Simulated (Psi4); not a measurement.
HS$_{2}$ (SMILES [S]S), doublet (typed; the unrestricted solution is spin-contaminated), geometry from GFN2-xTB, with bond 3-2 at 1.5 times its length.

Here is a job for Psi4.
```
memory 2 GB

molecule mol {
0 2
S     0.910678   -0.451848   -0.020820
S    -0.805737    0.486376    0.019108
H    -2.115712   -1.071864    0.031525
}

set {
  basis 6-31g**
  reference uhf
  stability_analysis follow
  scf_type pk
}

energy('scf')
print_variables()
```

Task: What does this run give for the <S^2>, total energy, nuclear repulsion energy, dipole moment, number of basis functions?

Result: 
| Property | Value |
|---|---|
| <S^2> | 1.404 |
| total energy | -795.516766 Ha |
| nuclear repulsion energy | 76.1397 Eh |
| dipole moment | 0.46 D |
| number of basis functions | 43 |

These values belong to the state on which the SCF converged, which isn't shown to be the lowest.
